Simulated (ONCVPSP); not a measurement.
# Building the ONCV potential for lawrencium (Lr) (Wu-Cohen, fully relativistic).

Input for ONCVPSP 4.0.1:

```
# ATOM AND REFERENCE CONFIGURATION
# atsym  z   nc   nv     iexc    psfile
  Lr 103.00   14    4  -118130      upf
#
#   n    l    f
    1    0    2.00
    2    0    2.00
    2    1    6.00
    3    0    2.00
    3    1    6.00
    3    2   10.00
    4    0    2.00
    4    1    6.00
    4    2   10.00
    4    3   14.00
    5    0    2.00
    5    1    6.00
    5    2   10.00
    6    0    2.00
    5    3   14.00
    6    1    6.00
    7    0    2.00
    7    1    1.00
#
# PSEUDOPOTENTIAL AND OPTIMIZATION
# lmax
    3
#
#   l,   rc,      ep,       ncon, nbas, qcut
    0    2.95    0.00    3    6    2.40
    1    2.90    0.00    4    8    5.10
    2    2.60    0.28    4    7    3.90
    3    1.30    0.00    3    7   15.40
#
# LOCAL POTENTIAL
# lloc, lpopt,  rc(5),   dvloc0
    4    5    1.00    6.00
#
# VANDERBILT-KLEINMAN-BYLANDER PROJECTORs
# l, nproj, debl
    0    1    1.60
    1    2    3.30
    2    2    1.70
    3    2    1.30
#
# MODEL CORE CHARGE
# icmod, fcfact, rcfact
    3    4.00    1.25
#
# LOG DERIVATIVE ANALYSIS
# epsh1, epsh2, depsh
   -3.00    5.00    0.02
#
# OUTPUT GRID
# rlmax, drl
    6.00    0.01
#
# TEST CONFIGURATIONS
# ncnf
    4
# nvcnf
#   n    l    f
    4
    5    3   14.00
    6    1    6.00
    7    0    2.00
    7    1    0.00
#
    4
    5    3   14.00
    6    1    6.00
    7    0    1.00
    7    1    0.00
#
    4
    5    3   14.00
    6    1    6.00
    7    0    0.00
    7    1    0.00
#
    4
    5    3   14.00
    6    1    6.00
    7    0    0.00
    7    1    3.00
#
```

Command:

```bash
oncvpspr.x < Lr.dat > Lr.out
```

The program printed (shortened: citation, most of the input echo, consistency checks and plot data are left out):

```
ONCVPSP  (Optimized Norm-Conservinng Vanderbilt PSeudopotential)
relativistic version 4.0.1

#   n    l    f        energy (Ha)
    1    0    2.00    -5.6534592D+03
    2    0    2.00    -1.1044135D+03
    2    1    6.00    -8.1621235D+02    -1.0678213D+03
    3    0    2.00    -2.8837092D+02
    3    1    6.00    -2.1223743D+02    -2.7191724D+02
    3    2   10.00    -1.7659636D+02    -1.8774783D+02
    4    0    2.00    -7.8128096D+01
    4    1    6.00    -5.4096826D+01    -7.0513295D+01
    4    2   10.00    -3.9654601D+01    -4.2505522D+01
    4    3   14.00    -2.3574069D+01    -2.4379800D+01
    5    0    2.00    -1.8342284D+01
    5    1    6.00    -1.0792323D+01    -1.5158509D+01
    5    2   10.00    -5.6074489D+00    -6.2441298D+00
    6    0    2.00    -2.6849316D+00
    5    3   14.00    -4.6793376D-01    -5.6541243D-01
    6    1    6.00    -1.0394974D+00    -1.7199418D+00
    7    0    2.00    -2.4144960D-01
    7    1    1.00    -5.9183519D-02    -1.0023879D-01

Reference configufation results
  iterations    37
  all-electron total energy (Ha)   -3.77832611D+04

Begin loop to  construct optimized pseudo wave functions
and semi-local pseudopoentials for all angular momenta

Calculating optimized projector #   1

 for l=   0

    Fraction of norm inside rc  0.417693
    Optimizing pswf for qcut=   2.40 a_B^-1,  ecut=   2.89 Ha
    Residual kinetic energy error=  5.10D-04 Ha

    Energy error per electron        Cutoff
         Ha          eV             Ha
         0.01000     0.27211        1.63
         0.00100     0.02721        2.65
         0.00010     0.00272        8.17
         0.00001     0.00027       14.55

Calculating optimized projector #   1

 for l=   1

    Fraction of norm inside rc  0.976947
    Optimizing pswf for qcut=   5.09 a_B^-1,  ecut=  12.97 Ha
    Residual kinetic energy error=  1.29D-08 Ha

    Energy error per electron        Cutoff
         Ha          eV             Ha
         0.01000     0.27211        5.47
         0.00100     0.02721        7.26
         0.00010     0.00272        8.80
         0.00001     0.00027       10.15

Calculating optimized projector #   2

 for l=   1

    Fraction of norm inside rc  0.064657
    Optimizing pswf for qcut=   5.09 a_B^-1,  ecut=  12.97 Ha
    Residual kinetic energy error=  3.44D-08 Ha

    Energy error per electron        Cutoff
         Ha          eV             Ha
         0.01000     0.27211        3.43
         0.00100     0.02721        5.35
         0.00010     0.00272        6.93
         0.00001     0.00027        8.27

Calculating optimized projector #   1

 for l=   1

    Fraction of norm inside rc  0.996514
    Optimizing pswf for qcut=   5.09 a_B^-1,  ecut=  12.97 Ha
    Residual kinetic energy error=  3.54D-07 Ha

    Energy error per electron        Cutoff
         Ha          eV             Ha
         0.01000     0.27211        7.05
         0.00100     0.02721        8.84
         0.00010     0.00272       10.29
         0.00001     0.00027       11.35

Calculating optimized projector #   2

 for l=   1

    Fraction of norm inside rc  0.170749
    Optimizing pswf for qcut=   5.09 a_B^-1,  ecut=  12.97 Ha
    Residual kinetic energy error=  2.24D-07 Ha

    Energy error per electron        Cutoff
         Ha          eV             Ha
         0.01000     0.27211        5.43
         0.00100     0.02721        7.77
         0.00010     0.00272        9.58
         0.00001     0.00027       10.94

WARNING wellstate: moderately localized bound state found for n= 6 l=  2
WARNING scattering state with energy  0.05000000
WARNING will be used for the first projector

   Wellstate for l =  2  n =  7 kap= -3
     eigenvalue =   0.0500
     asymptotic potential =   0.5500
     half-point radius = 22.5724

   Wellstate for l =  2  n =  8 kap= -3
     eigenvalue =   1.7500
     asymptotic potential =   2.2500
     half-point radius =  4.5967

Calculating optimized projector #   1

 for l=   2

    Fraction of norm inside rc  0.056924
    Optimizing pswf for qcut=   3.89 a_B^-1,  ecut=   7.58 Ha
    Residual kinetic energy error=  4.18D-05 Ha

    Energy error per electron        Cutoff
         Ha          eV             Ha
         0.01000     0.27211        3.14
         0.00100     0.02721        5.19
         0.00010     0.00272        7.00
         0.00001     0.00027       12.21

Calculating optimized projector #   2

 for l=   2

    Fraction of norm inside rc  0.182040
    Optimizing pswf for qcut=   3.89 a_B^-1,  ecut=   7.58 Ha
    Residual kinetic energy error=  2.24D-03 Ha

    Energy error per electron        Cutoff
         Ha          eV             Ha
         0.01000     0.27211        6.23
         0.00100     0.02721        8.43
         0.00010     0.00272       13.93
         0.00001     0.00027       23.19

   Wellstate for l =  2  n =  6 kap=  2
     eigenvalue =   0.2800

   Wellstate for l =  2  n =  8 kap=  2
     eigenvalue =   1.5735

Calculating optimized projector #   1

 for l=   2

    Fraction of norm inside rc  0.554470
    Optimizing pswf for qcut=   3.89 a_B^-1,  ecut=   7.58 Ha
    Residual kinetic energy error=  6.04D-04 Ha

    Energy error per electron        Cutoff
         Ha          eV             Ha
         0.01000     0.27211        5.33
         0.00100     0.02721        7.25
         0.00010     0.00272       16.87
         0.00001     0.00027       24.72

Calculating optimized projector #   2

 for l=   2

    Fraction of norm inside rc  0.193245
    Optimizing pswf for qcut=   3.89 a_B^-1,  ecut=   7.58 Ha
    Residual kinetic energy error=  4.37D-03 Ha

    Energy error per electron        Cutoff
         Ha          eV             Ha
         0.01000     0.27211        6.75
         0.00100     0.02721        9.32
         0.00010     0.00272       16.78
         0.00001     0.00027       27.88

   Wellstate for l =  3  n =  6 kap= -4
     eigenvalue =   0.8321
     asymptotic potential =   1.3321
     half-point radius =  3.8800

Calculating optimized projector #   1

 for l=   3

    Fraction of norm inside rc  0.790338
    Optimizing pswf for qcut=  15.40 a_B^-1,  ecut= 118.52 Ha
    Residual kinetic energy error=  6.49D-09 Ha

    Energy error per electron        Cutoff
         Ha          eV             Ha
         0.01000     0.27211       66.30
         0.00100     0.02721       78.85
         0.00010     0.00272       89.54
         0.00001     0.00027       98.42

Calculating optimized projector #   2

 for l=   3

    Fraction of norm inside rc  0.049801
    Optimizing pswf for qcut=  15.40 a_B^-1,  ecut= 118.52 Ha
    Residual kinetic energy error=  9.44D-10 Ha

    Energy error per electron        Cutoff
         Ha          eV             Ha
         0.01000     0.27211       53.38
         0.00100     0.02721       68.71
         0.00010     0.00272       81.48
         0.00001     0.00027       92.00

   Wellstate for l =  3  n =  6 kap=  3
     eigenvalue =   0.7346

Calculating optimized projector #   1

 for l=   3

    Fraction of norm inside rc  0.813872
    Optimizing pswf for qcut=  15.40 a_B^-1,  ecut= 118.52 Ha
    Residual kinetic energy error=  7.47D-09 Ha

    Energy error per electron        Cutoff
         Ha          eV             Ha
         0.01000     0.27211       67.41
         0.00100     0.02721       79.85
         0.00010     0.00272       90.47
         0.00001     0.00027       99.12

Calculating optimized projector #   2

 for l=   3

    Fraction of norm inside rc  0.044968
    Optimizing pswf for qcut=  15.40 a_B^-1,  ecut= 118.52 Ha
    Residual kinetic energy error=  1.21D-09 Ha

    Energy error per electron        Cutoff
         Ha          eV             Ha
         0.01000     0.27211       53.97
         0.00100     0.02721       69.36
         0.00010     0.00272       82.15
         0.00001     0.00027       92.61

Construct Vanderbilt / Kleinmman-Bylander projectors

B matrix Hermiticity error, ll=  1  kap= -2
   1   2    6.0006D-05

  Orthonormal projector coefficients  9.8235E+00  5.7684E-01

B matrix Hermiticity error, ll=  1  kap=  1
   1   2    1.5072D-04

  Orthonormal projector coefficients -4.1954E+01  5.7622E+00

B matrix Hermiticity error, ll=  2  kap= -3
   1   2    4.2815D-05

  Orthonormal projector coefficients  7.9122E+00  7.8766E-01

B matrix Hermiticity error, ll=  2  kap=  2
   1   2   -1.3367D-04

  Orthonormal projector coefficients  1.0723E+01  1.6154E+00

B matrix Hermiticity error, ll=  3  kap= -4
   1   2    2.5890D-04

  Orthonormal projector coefficients -8.0806E+00 -2.2433E+00

B matrix Hermiticity error, ll=  3  kap=  3
   1   2    2.7538D-04

  Orthonormal projector coefficients -8.5126E+00 -2.3651E+00

 Orthonormal scalar projector coefficients, l =  1
 -1.2579E+01  7.2311E+00  2.1532E-01  2.1725E-03

 Orthonormal spin-orbit projector coefficients, l =  1
  3.0046E+01  8.5638E-01  1.9321E-01 -3.4235E-02

 Orthonormal scalar projector coefficients, l =  2
  8.9258E+00  1.2005E+00  2.8306E-02  5.6328E-04

 Orthonormal spin-orbit projector coefficients, l =  2
 -1.5989E+00  1.1475E-01  3.9296E-02 -1.0532E-02

 Orthonormal scalar projector coefficients, l =  3
 -8.2657E+00 -2.2955E+00 -2.2157E-05 -1.0041E-05

 Orthonormal spin-orbit projector coefficients, l =  3
  1.2429E-01  3.4607E-02 -4.4471E-04 -2.4520E-04

Model core correction analysis
  based on d2Exc/dn_idn_j

d2excae - all-electron derivatives

   -1.356999D-02   -8.092104D-03   -1.338788D-03   -4.519281D-04
   -8.092072D-03   -1.415571D-02   -3.368396D-03   -8.740369D-04
   -1.338689D-03   -3.368036D-03   -2.208228D-02   -1.370592D-02
   -4.519454D-04   -8.741375D-04   -1.370428D-02   -2.002380D-02

d2excps - pseudofunction derivatives with no core correction

   -2.839421D-02   -1.569222D-02   -1.446438D-03   -8.546613D-04
   -1.569217D-02   -2.016062D-02   -5.049783D-03   -1.079086D-03
   -1.446277D-03   -5.049299D-03   -2.618233D-02   -1.634975D-02
   -8.546782D-04   -1.079241D-03   -1.633905D-02   -2.563669D-02

rms 2nd derivative error    5.242090E-03

rmatch, rhocmatch    0.8388   29.1115

Teter function model core charge with specified parameters

d2excps - pseudofunction derivatives with core correction

   -2.140275D-02   -1.367858D-02   -1.427346D-03   -7.200130D-04
   -1.367847D-02   -1.928838D-02   -5.034676D-03   -1.028237D-03
   -1.427183D-03   -5.034192D-03   -2.618217D-02   -1.634932D-02
   -7.200246D-04   -1.028391D-03   -1.633862D-02   -2.563367D-02

rms 2nd derivative error    3.691881E-03

Pseudoatom total energy -189.333355

Diagnostic tests using Vanderbilt-Kleinman-Bylander pseudopotentials
  relativistic with J = L +/- 1/2 projectors

   l  kap   rcore       rmatch      e in        delta e    norm test   slope test

   0  -1   2.9637109   3.0536956  -0.2414496   0.0000129   1.0000116   1.0003634

   1  -2   2.9109980   2.9993822  -1.0394974  -0.0000009   1.0000688   1.0000644
   1   1   2.9109980   2.9993822  -1.7199418   0.0000008   1.0001643   1.0001499
   1  -2   2.9109980   2.9993822  -0.0591835   0.0000004   1.0000108   1.0000063
   1   1   2.9109980   2.9993822  -0.1002388   0.0000011   1.0000176   1.0000166

   2  -3   2.6138355   2.6931972   0.0500000   0.0000004   1.0000657   1.0000657
   2   2   2.6138355   2.6931972  -0.1264508   0.0000008   1.0000560   1.0000560
   2  -3   2.6138355   2.6931972   1.7500000   0.0000236   1.0002053   1.0002053
   2   2   2.6138355   2.6931972   1.7184302   0.0000252   1.0001938   1.0001938

   3  -4   1.3059077   1.3455579  -0.4679338  -0.0000422   1.0003157   1.0003454
   3   3   1.3059077   1.3455579  -0.5654124  -0.0000023   1.0003579   1.0002920
   3  -4   1.3059077   1.3455579   0.8320662  -0.0000389   1.0006115   1.0006115
   3   3   1.3059077   1.3455579   0.8230196  -0.0000315   1.0006292   1.0006292

Diagnostic tests using Vanderbilt-Kleinman-Bylander pseudopotentials
  relativistic with scalar and spin-orbit non-local projectors

   l  kap   rcore       rmatch      e in        delta e    norm test   slope test

   0  -1   2.9637109   3.0536956  -0.2414496   0.0000129   1.0000116   1.0003634

   1  -2   2.9109980   2.9993822  -1.0394974  -0.0000561   0.9999676   0.9999277
   1   1   2.9109980   2.9993822  -1.7199418  -0.0000089   1.0000720   1.0000543
   1  -2   2.9109980   2.9993822  -0.0591835  -0.0000061   0.9999113   1.0000680
   1   1   2.9109980   2.9993822  -0.1002388  -0.0000432   0.9997947   1.0009598

   2  -3   2.6138355   2.6931972   0.0500000  -0.0000050   1.0000569   1.0000569
   2   2   2.6138355   2.6931972  -0.1264508  -0.0000054   1.0000470   1.0000470
   2  -3   2.6138355   2.6931972   1.7500000  -0.0000146   1.0002230   1.0002230
   2   2   2.6138355   2.6931972   1.7184302  -0.0000189   1.0002096   1.0002096

   3  -4   1.3059077   1.3455579  -0.4679338  -0.0000404   1.0003157   1.0003467
   3   3   1.3059077   1.3455579  -0.5654124  -0.0000005   1.0003580   1.0002931
   3  -4   1.3059077   1.3455579   0.8320662  -0.0000376   1.0006119   1.0006119
   3   3   1.3059077   1.3455579   0.8230196  -0.0000304   1.0006295   1.0006295

Ghost test for J = L + 1/2

 Testing for bound ghosts
   n   l    E NL Schr. Eq   E Basis Diag.   E Cutoff

       0                      -16.175963      8.63  WARNING - GHOST(-)
       0                       -2.905283      8.63  WARNING - GHOST(-)
   1   0       -0.241437       -0.240766      8.63

   2   1       -1.039498       -1.039418     36.23
       1                       -0.512871     36.23  WARNING - GHOST(-)
   3   1       -0.059183       -0.042418     36.23

   3   2       -0.097687       -0.094540     37.72

   4   3       -0.467976       -0.466567    173.99

 Testing for highly-localized positive-energy ghosts
       l    <radius>/rc     E Basis Diag.   E Cutoff

       2        0.836242        5.524156     37.72  WARNING - GHOST(+)

Ghost test for J = L - 1/2

 Testing for bound ghosts
   n   l    E NL Schr. Eq   E Basis Diag.   E Cutoff

       0                      -16.175963      8.63  WARNING - GHOST(-)
       0                       -2.905283      8.63  WARNING - GHOST(-)
   1   0       -0.241437       -0.240766      8.63

       1                      -45.110378     36.23  WARNING - GHOST(-)
   2   1       -1.719941       -1.719807     36.23
   3   1       -0.100238       -0.093931     36.23

   3   2       -0.126668       -0.124894     37.72

   4   3       -0.565415       -0.564479    173.99

 Testing for highly-localized positive-energy ghosts
       l    <radius>/rc     E Basis Diag.   E Cutoff

       2        0.820376        9.014726     37.72  WARNING - GHOST(+)

Test configuration 0

   n   l kap    f        eae           eps        diff
   1   0  -1  2.0000-5653.45917876
   2   0  -1  2.0000-1104.41354661
   2   1  -2  4.0000 -816.21235246
   2   1   1  2.0000-1067.82130342
   3   0  -1  2.0000 -288.37092374
   3   1  -2  4.0000 -212.23742645
   3   1   1  2.0000 -271.91724188
   3   2  -3  6.0000 -176.59635531
   3   2   2  4.0000 -187.74783305
   4   0  -1  2.0000  -78.12809617
   4   1  -2  4.0000  -54.09682591
   4   1   1  2.0000  -70.51329494
   4   2  -3  6.0000  -39.65460054
   4   2   2  4.0000  -42.50552240
   4   3  -4  8.0000  -23.57406864
   4   3   3  6.0000  -24.37979990
   5   0  -1  2.0000  -18.34228445
   5   1  -2  4.0000  -10.79232347
   5   1   1  2.0000  -15.15850852
   5   2  -3  6.0000   -5.60744886
   5   2   2  4.0000   -6.24412975
   6   0  -1  2.0000   -2.68493157
   5   3  -4  8.0000   -0.46793376   -0.46797596   -4.22E-05
   5   3   3  6.0000   -0.56541243   -0.56541469   -2.26E-06
   6   1  -2  4.0000   -1.03949735   -1.03949822   -8.66E-07
   6   1   1  2.0000   -1.71994183   -1.71994102    8.05E-07
   7   0  -1  2.0000   -0.24144960   -0.24143674    1.29E-05
   7   1  -2  0.6667   -0.05918352   -0.05918314    3.75E-07
   7   1   1  0.3333   -0.10023879   -0.10023772    1.07E-06

    Total energies and differences
      AE_ref= -3.77832611E+04  AE_tst= -3.77832611E+04  dif=  0.00E+00
      PS_ref= -1.89333355E+02  PS_tst= -1.89333355E+02  dif= -1.19E-11
      PSP excitation error=  1.19E-11

Test configuration 1

   n   l kap    f        eae           eps        diff
   1   0  -1  2.0000-5653.66271774
   2   0  -1  2.0000-1104.61678663
   2   1  -2  4.0000 -816.41559069
   2   1   1  2.0000-1068.02464192
   3   0  -1  2.0000 -288.57386594
   3   1  -2  4.0000 -212.44035729
   3   1   1  2.0000 -272.12020905
   3   2  -3  6.0000 -176.79929181
   3   2   2  4.0000 -187.95078356
   4   0  -1  2.0000  -78.33097395
   4   1  -2  4.0000  -54.29969804
   4   1   1  2.0000  -70.71617690
   4   2  -3  6.0000  -39.85746790
   4   2   2  4.0000  -42.70839380
   4   3  -4  8.0000  -23.77691852
   4   3   3  6.0000  -24.58265088
   5   0  -1  2.0000  -18.54507573
   5   1  -2  4.0000  -10.99513569
   5   1   1  2.0000  -15.36130450
   5   2  -3  6.0000   -5.81027502
   5   2   2  4.0000   -6.44695246
   6   0  -1  2.0000   -2.88755010
   5   3  -4  8.0000   -0.67060868   -0.67160996   -1.00E-03
   5   3   3  6.0000   -0.76812040   -0.76913625   -1.02E-03
   6   1  -2  4.0000   -1.24183187   -1.24205831   -2.26E-04
   6   1   1  2.0000   -1.92249155   -1.92288534   -3.94E-04
   7   0  -1  2.0000   -0.42387569   -0.42371577    1.60E-04
   7   1  -2  0.0000   -0.20375176   -0.20375176    0.00E+00
   7   1   1  0.0000   -0.26286347   -0.26286347    0.00E+00

    Total energies and differences
      AE_ref= -3.77832611E+04  AE_tst= -3.77831149E+04  dif=  1.46E-01
      PS_ref= -1.89333355E+02  PS_tst= -1.89187170E+02  dif=  1.46E-01
      PSP excitation error= -1.59E-05

Test configuration 2

   n   l kap    f        eae           eps        diff
   1   0  -1  2.0000-5653.97792347
   2   0  -1  2.0000-1104.93018812
   2   1  -2  4.0000 -816.72886111
   2   1   1  2.0000-1068.33831527
   3   0  -1  2.0000 -288.88606592
   3   1  -2  4.0000 -212.75250312
   3   1   1  2.0000 -272.43248487
   3   2  -3  6.0000 -177.11145827
   3   2   2  4.0000 -188.26299939
   4   0  -1  2.0000  -78.64315857
   4   1  -2  4.0000  -54.61187493
   4   1   1  2.0000  -71.02836494
   4   2  -3  6.0000  -40.16962320
   4   2   2  4.0000  -43.02055807
   4   3  -4  8.0000  -24.08897759
   4   3   3  6.0000  -24.89470869
   5   0  -1  2.0000  -18.85712214
   5   1  -2  4.0000  -11.30734650
   5   1   1  2.0000  -15.67337647
   5   2  -3  6.0000   -6.12263892
   5   2   2  4.0000   -6.75926024
   6   0  -1  2.0000   -3.20056189
   5   3  -4  8.0000   -0.98246799   -0.97964244    2.83E-03
   5   3   3  6.0000   -1.08019909   -1.07724520    2.95E-03
   6   1  -2  4.0000   -1.55027134   -1.54879515    1.48E-03
   6   1   1  2.0000   -2.23478084   -2.23276127    2.02E-03
   7   0  -1  1.0000   -0.66871357   -0.66888529   -1.72E-04
   7   1  -2  0.0000   -0.40142279   -0.40142279    0.00E+00
   7   1   1  0.0000   -0.48188016   -0.48188016    0.00E+00

    Total energies and differences
      AE_ref= -3.77832611E+04  AE_tst= -3.77825697E+04  dif=  6.91E-01
      PS_ref= -1.89333355E+02  PS_tst= -1.88641997E+02  dif=  6.91E-01
      PSP excitation error=  3.35E-05

Test configuration 3

psatom_r: WARNING lschvkbb convergence error n,l,kap,iter=   3   1  -2

ea(ii),et,emin,emax -6.444992E-02 -7.089491E-02 -7.089491E-02 -7.089491E-02
run_config_r: WARNING for fully non-local PS atom,
 WARNING no output for configuration 4

Test configuration 4

   n   l kap    f        eae           eps        diff
   1   0  -1  2.0000-5653.58843689
   2   0  -1  2.0000-1104.54104772
   2   1  -2  4.0000 -816.33967148
   2   1   1  2.0000-1067.94892183
   3   0  -1  2.0000 -288.49752972
   3   1  -2  4.0000 -212.36398847
   3   1   1  2.0000 -272.04388675
   3   2  -3  6.0000 -176.72292952
   3   2   2  4.0000 -187.87443868
   4   0  -1  2.0000  -78.25488987
   4   1  -2  4.0000  -54.22363333
   4   1   1  2.0000  -70.64008136
   4   2  -3  6.0000  -39.78139126
   4   2   2  4.0000  -42.63231207
   4   3  -4  8.0000  -23.70076520
   4   3   3  6.0000  -24.50649031
   5   0  -1  2.0000  -18.46919037
   5   1  -2  4.0000  -10.91944591
   5   1   1  2.0000  -15.28544384
   5   2  -3  6.0000   -5.73479083
   5   2   2  4.0000   -6.37138789
   6   0  -1  2.0000   -2.81396182
   5   3  -4  8.0000   -0.59506162   -0.58751515    7.55E-03
   5   3   3  6.0000   -0.69276558   -0.68482863    7.94E-03
   6   1  -2  4.0000   -1.16289086   -1.16032084    2.57E-03
   6   1   1  2.0000   -1.84815501   -1.84412150    4.03E-03
   7   0  -1  0.0000   -0.30792486   -0.30792486    0.00E+00
   7   1  -2  2.0000   -0.10178357   -0.10171478    6.88E-05
   7   1   1  1.0000   -0.15253540   -0.15267124   -1.36E-04

    Total energies and differences
      AE_ref= -3.77832611E+04  AE_tst= -3.77829030E+04  dif=  3.58E-01
      PS_ref= -1.89333355E+02  PS_tst= -1.88974254E+02  dif=  3.59E-01
      PSP excitation error= -1.09E-03
```

Note: ghosts flagged at negative energy: s at -440.2 eV, s at -79.1 eV, p3/2 at -14.0 eV, p1/2 at -1227.5 eV; GHOST(+) flagged for d5/2 at 150.3 eV, d3/2 at 245.3 eV. A true bound ghost makes a file unfit for plane-wave use.

The run took about 11 s on one core of a shared server CPU.
